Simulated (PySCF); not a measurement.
# Calculated NMR data

PySCF 2.14 calculation with PBE0/pcSseg-1 with gauge-including orbitals and structure optimised with GFN2-xTB; no solvent model, one averaged value for each set of equivalent atoms, non-relativistic, one conformer.

Scale: ¹H (σ = 31.72 ppm) and ¹³C (σ = 186.93 ppm) vs TMS (reference shieldings calculated alike). Where no couplings were computed, multiplicities follow the n + 1 count of equivalent neighbours, and m marks all less simple cases (inequivalent or close neighbours, rings, F or P nearby). Shifts are as computed. Against solution values, carbons near 30 ppm lie about +3 ppm off and those near 130 ppm about +5 ppm. Of 1211 compounds with measured shifts, 218 miss one by over three times the rms of a fit or turn the order of signals round; such compounds aren't used in these exercises. OH and NH positions are gas-phase values without hydrogen bonding to other molecules.

**1.** `CN(C)c1cccnc1`, C₇H₁₀N₂. ¹H NMR (600 MHz, computed): δ 8.34 (d, 1H), 8.24 (s, 1H), 7.27 (m, 1H), 6.81 (d, 1H), 3.10 (s, 6H). ¹³C{¹H} NMR (computed): δ 147.0, 142.9, 137.6, 128.3, 120.0, 42.2.

**2.** SMILES CC(C)[SiH2]O, C₃H₁₀OSi. ¹H NMR (600 MHz, computed): δ 4.78 (d, 2H), 1.07 (d, 6H), 0.90 (m, 1H), 0.64 (br s, 1H). ¹³C{¹H} NMR (computed): δ 20.4, 18.6.

Of two timed runs behind this (PBE0/pcSseg-1 NMR shielding; inputs of 15 to 19 atoms), the shorter took 20 s of wall time and the longer 36 s, on one thread (processor not recorded).
